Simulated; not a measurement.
Values are calculated unless marked as measured or tabulated.
Species: Db4+. Configuration: [Rn] 5f14 6d1. Level of theory: Dirac Kohn-Sham, LDA (Slater exchange, Perdew-Wang correlation), spin-unpolarised, spherical densities, point nucleus; open shells fill j = l - 1/2 first (a radial shooting solver on a logarithmic mesh with Libxc functionals).

Unscreened Slater integrals over Kohn-Sham orbitals (eV). Large and small components are both included. Empty in this configuration: 6d5/2.

| integral | value |
|---|---|
| F0(6d3/2,6d3/2) | 12.884 |
| F2(6d3/2,6d3/2) | 6.9900 |
| F0(6d3/2,5f7/2) | 15.792 |
| F2(6d3/2,5f7/2) | 5.1200 |
| G3(6d3/2,5f7/2) | 1.9534 |
| G5(6d3/2,5f7/2) | 1.5124 |
| F0(6d3/2,5f5/2) | 15.851 |
| F2(6d3/2,5f5/2) | 4.9949 |
| G1(6d3/2,5f5/2) | 2.2170 |
| G3(6d3/2,5f5/2) | 1.8199 |
| F0(6d3/2,6p3/2) | 14.399 |
| F2(6d3/2,6p3/2) | 7.3926 |
| G1(6d3/2,6p3/2) | 8.8027 |
| G3(6d3/2,6p3/2) | 5.5314 |
| F0(6d3/2,6d5/2) | 12.587 |
| F2(6d3/2,6d5/2) | 6.8233 |
| G2(6d3/2,6d5/2) | 6.8001 |
| G4(6d3/2,6d5/2) | 4.5863 |
| F0(5f7/2,5f7/2) | 27.194 |
| F2(5f7/2,5f7/2) | 13.620 |
| F4(5f7/2,5f7/2) | 8.9623 |
| F6(5f7/2,5f7/2) | 6.6103 |
| F0(5f7/2,5f5/2) | 27.561 |
| F2(5f7/2,5f5/2) | 13.805 |
| F4(5f7/2,5f5/2) | 9.0880 |
| G2(5f7/2,5f5/2) | 13.774 |
| G4(5f7/2,5f5/2) | 9.0713 |
| G6(5f7/2,5f5/2) | 6.6934 |
| F0(5f7/2,6p3/2) | 19.656 |
| F2(5f7/2,6p3/2) | 8.0164 |
| G2(5f7/2,6p3/2) | 4.3624 |
| G4(5f7/2,6p3/2) | 3.3548 |
| F0(5f7/2,6d5/2) | 15.169 |
| F2(5f7/2,6d5/2) | 4.6814 |
| F4(5f7/2,6d5/2) | 2.3870 |
| G1(5f7/2,6d5/2) | 2.0171 |
| G3(5f7/2,6d5/2) | 1.6721 |
| G5(5f7/2,6d5/2) | 1.3064 |
| F0(5f5/2,5f5/2) | 27.945 |
| F2(5f5/2,5f5/2) | 14.011 |
| F4(5f5/2,5f5/2) | 9.2314 |
| F0(5f5/2,6p3/2) | 19.773 |
| F2(5f5/2,6p3/2) | 7.8943 |
| G2(5f5/2,6p3/2) | 4.1048 |
| G4(5f5/2,6p3/2) | 3.1871 |
| F0(5f5/2,6d5/2) | 15.222 |
| F2(5f5/2,6d5/2) | 4.5612 |
| F4(5f5/2,6d5/2) | 2.2910 |
| G1(5f5/2,6d5/2) | 1.8349 |
| G3(5f5/2,6d5/2) | 1.5540 |
| G5(5f5/2,6d5/2) | 1.2228 |
| F0(6p3/2,6p3/2) | 16.865 |
| F2(6p3/2,6p3/2) | 9.2723 |
| F0(6p3/2,6d5/2) | 13.950 |
| F2(6p3/2,6d5/2) | 6.9883 |
| G1(6p3/2,6d5/2) | 7.9856 |
| G3(6p3/2,6d5/2) | 5.0335 |
| F0(6d5/2,6d5/2) | 12.317 |
| F2(6d5/2,6d5/2) | 6.6994 |
| F4(6d5/2,6d5/2) | 4.5188 |

Cost: the calculation behind this needed 0.2 s (wall time) on one thread (processor not recorded).
